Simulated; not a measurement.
Consider the redistribution: `[CH3][SnH]([AlH2])[SiH3]` + `BCBC` → `CB[CH2][AlH2]` + `[BH2][SnH]([CH3])[SiH3]`.

Isolated molecules relaxed with PBE0-D4/def2-TZVP; ΔE leaves out vibrations. CCSD(T)/CBS adds triple-zeta CCSD(T) − MP2 to the extrapolated MP2 energy (def2 sets, frozen cores). DFT in def2-TZVPP. B3LYP here is the variant with VWN-RPA as its local correlation; programs differ in this. def2 core potentials past Kr. For Sn outer-core shells are correlated without core-valence functions, which leaves a few kJ/mol of doubt a bond. One conformer a species, not always the lowest.

```tsv
species	B3LYP-D4 energy (Eh)
`[CH3][SnH]([AlH2])[SiH3]`	-789.89996
`BCBC`	-130.77973
`CB[CH2][AlH2]`	-348.39247
`[BH2][SnH]([CH3])[SiH3]`	-572.27045
```

Task: Work out ΔE.

Result: ΔE = (-348.39247) + (-572.27045) − (-789.89996) − (-130.77973) = 0.01677 Eh = +10.5 kcal/mol. CCSD(T)/CBS gives +9.9 kcal/mol.

Largest T1 diagnostic among the species: 0.013.

In def2-TZVPP, CCSD(T) changes the Hartree–Fock value by −2.2 kcal/mol (the triples alone add −0.3 kcal/mol) and MP2 changes it by −2.2 kcal/mol.

Wall-clock times of runs on species here (12 to 13 atoms): PBE0-D4/def2-TZVPP single point (4 runs), 3.3 to 4 s each; CCSD(T)/def2-TZVPP single point (4 runs), 2.7 to 8.6 min each. They ran on 2 to 4 threads of various AMD EPYC, Arm Neoverse and Intel Xeon processors. The hosts were shared with other jobs. The program was a development build.
